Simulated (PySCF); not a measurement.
A side-by-side comparison of computed properties.

First species: C₈H₁₂N₂.
SMILES: `C#CC(/C=N\C)=C\N(C)C`

Second species: C8H12N2.
SMILES: `C=Cc1ccnn1C(C)C`

Levels: PBE0/pcSseg-1 for dipole moment, HOMO energy, LUMO energy and HOMO–LUMO gap; GFN2-xTB for rotational constant A and rotational constant C. Geometries: GFN2-xTB. Each species is one conformer at its optimised geometry, gas phase, non-relativistic unless stated. Electronic properties by PySCF.

The conformers computed, where there is a choice (atom-mapped SMILES and torsion angles):
- `[CH:1]#[C:2][C:3](/[CH:4]=[N:5]\[CH3:6])=[CH:7]\[N:8]([CH3:9])[CH3:10]`: C2–C3–C4–N5 11°, C3–C7–N8–C9 -5°
- `[CH2:1]=[CH:2][c:3]1[cH:4][cH:5][n:6][n:7]1[CH:8]([CH3:9])[CH3:10]`: C1–C2–C3–C4 3°, N6–N7–C8–C9 79°

Values for the first species:

```
Dipole moment         : 5.68 D
HOMO energy           : -5.52 eV
LUMO energy           : -0.55 eV
HOMO–LUMO gap         : 4.97 eV
Rotational constant A : 2.604 GHz
Rotational constant C : 0.605 GHz
```

Estimate the same properties for the second species, and the change in each.

```csv
property,first,second,second less first
dipole moment,5.68 D,1.95 D,-3.73 D
HOMO energy,-5.52 eV,-6.39 eV,-0.87 eV
LUMO energy,-0.55 eV,-0.84 eV,-0.29 eV
HOMO–LUMO gap,4.97 eV,5.55 eV,+0.58 eV
rotational constant A,2.604 GHz,1.983 GHz,-0.621 GHz
rotational constant C,0.605 GHz,0.826 GHz,+0.221 GHz
```

On the first: The dipole equals about 19.0 × 10⁻³⁰ C·m (1 D = 3.33564 × 10⁻³⁰ C·m).

On the second: A dipole of 1.95 D is allowed in C1, and pure rotational transitions are dipole-allowed. The dipole equals about 6.5 × 10⁻³⁰ C·m (1 D = 3.33564 × 10⁻³⁰ C·m).

Timing: of two timed runs behind this (PBE0/pcSseg-1 NMR shielding; inputs of 22 atoms), the shorter took 49 s of wall time and the longer 96 s, on one thread of Arm Neoverse V1 (where recorded). Some hosts were shared with other jobs.
